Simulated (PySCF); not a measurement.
Input for PySCF:
```python
from pyscf import gto, scf, dft

mol = gto.Mole()
mol.atom = '''
    C     1.411992    0.003199   -0.335534
    S    -0.012534   -0.279915    0.552163
    C    -1.256345    0.399249   -0.588615
    H     2.315920   -0.359744    0.109189
    H     1.446097    0.845052   -0.998910
    H    -1.063845    1.457160   -0.740541
    H    -1.203270   -0.136655   -1.531408
    H    -2.228242    0.258143   -0.128046
'''
mol.basis = 'cc-pv(t+d)z'
mol.charge = 0
mol.spin = 1
mol.verbose = 4
mol.build()

mf = dft.UKS(mol)
mf.xc = 'r2scan'
mf = mf.density_fit(auxbasis='def2-universal-jkfit')
mf.kernel()
```

**Question.** What does this run give for the nuclear repulsion energy, Mulliken (on the basis functions themselves) charges in atom order?

**Answer.** 
```
Item                                                                                                                                   Value
------------------------------------------------------------------  ------------------------------------------------------------------------
nuclear repulsion energy                                                                                                         104.3401 Eh
Mulliken (on the basis functions themselves) charges in atom order  C1 -0.34, S2 0.02, C3 -0.21, H4 0.12, H5 0.12, H6 0.10, H7 0.10, H8 0.10
```

The charges belong to the state on which the SCF converged, which isn't shown to be the lowest. The nuclear repulsion energy depends only on the nuclei and their positions.

**Question.** Roughly what does it cost on one core?

**Answer.** very roughly 60 core-seconds.
